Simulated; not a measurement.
Reactions of C2H6AsNSi, SMILES `C#CN[AsH][SiH3]`.

Calculated with an electronic-structure code (gas phase, PBE0-D4/def2-TZVP geometries, no zero-point term in ΔE). CBS: MP2 limit from def2 TZ/QZ plus the TZ coupled-cluster correction, frozen cores. This one scheme is used for every species. DFT in def2-TZVPP. B3LYP here is the variant with VWN-RPA as its local correlation; programs differ in this. For As outer-core shells are correlated without core-valence functions, which leaves a few kJ/mol of doubt a bond. Scalar relativity is left out up to krypton. One conformer a species, not always the lowest.

```
                                                       reaction  B3LYP-D4 (kJ/mol)  CCSD(T)/def2-SVP (kJ/mol)  HF/CBS(def2) (kJ/mol)  ωB97X-V (kJ/mol)
`C#CN[AsH][SiH3]` + `COC(=O)O` → `C#COC(=O)OC` + `N[AsH][SiH3]`                 75                         74                     74                72
              `C#CN[AsH][SiH3]` + CH₄ → `C[AsH][SiH3]` + `C#CN`                  7                          1                     -1                -1
          `C#CN[AsH][SiH3]` + `NCS` → `C#CSCN` + `N[AsH][SiH3]`                -41                        -30                    -29               -39
`C#CN[AsH][SiH3]` + `CC[SiH3]` → `CC[AsH][SiH3]` + `C#CN[SiH3]`                -61                        -63                    -72               -63
`C#CN[AsH][SiH3]` + `CO[SiH3]` → `CO[AsH][SiH3]` + `C#CN[SiH3]`                 32                         32                     35                31
    `C#CN[AsH][SiH3]` + silanol → `O[AsH][SiH3]` + `C#CN[SiH3]`                 35                         34                     34                32
       `C#CN[AsH][SiH3]` + SiH₄ → `[SiH3][AsH2]` + `C#CN[SiH3]`                -84                        -87                    -99               -88
```

(1) Give the CCSD(T)/CBS values in the same order. (Best estimate.)

Largest T1 diagnostic: 0.014, for `C#COC(=O)OC`.

Results:

(1) The calculation gave: 72, -3, -46, -70, 32, 36, -92 kJ/mol.

Wall times of runs on species here (5 to 13 atoms): PBE0-D4/def2-TZVPP single point (18 runs), 0.25 to 8 s each; B3LYP-D4/def2-TZVPP single point (18 runs), 0.4 to 11 s each; PBE0-D4/def2-TZVP relaxation (18 runs), 0.85 s to 2.6 min each; PBE0-D4/def2-TZVP vibrational analysis (18 runs), 1.7 s to 13 min each. They ran on 2 to 4 threads of various AMD EPYC, Arm Neoverse and Intel Xeon processors (where recorded). Some hosts were shared, and the program was a development build.
